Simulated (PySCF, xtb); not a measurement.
Ga(H)2(Me)(OH2) (CH7GaO), SMILES O.[CH3][GaH2] (of its parts, which are bonded in the computed structure), neutral, multiplicity 1.

Harmonic wavenumbers (cm⁻¹) from xtb with GFN2-xTB at its own minimum, in rising order: 74, 87, 120, 186, 243, 280, 330, 462, 524, 552, 641, 661, 747, 1300, 1427, 1454, 1463, 1607, 1643, 2921, 2929, 2942, 3519, 3523.

Task: What does PBE-D3(BJ)/def2-SVP in PySCF give at its own minimum? (Estimate from the structure and the level; the computed values follow.)

Result: 71, 95, 122, 264, 302, 408, 428, 548, 613, 624, 725, 737, 747, 1167, 1382, 1383, 1575, 1827, 1836, 2971, 3065, 3081, 3674, 3769. Paired by order, the mean absolute difference is 95 cm⁻¹ and the zero-point energies are 42.4 and 44.9 kcal/mol.
